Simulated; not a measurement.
Question: Name a neutral molecule of C, F, N, Si and H with LUMO energy (ωB97M-V/def2-TZVPP) between 1.65 and 1.95 eV and size of the dipole moment (PBE/def2-TZVPP) between 1.70 and 2.00 D (PBE0-D4/def2-TZVP geometry).

Answer: `C[SiH2]N[SiH2]F` (1.89 eV, 1.76 D). Other molecules can fit too; these were computed, each in one conformer that needn't be the lowest.

Wall-clock time of a run on this molecule: PBE0-D4/def2-TZVP relaxation, 47 s. It ran on 4 threads of Arm Neoverse V1. Shared host; development build.
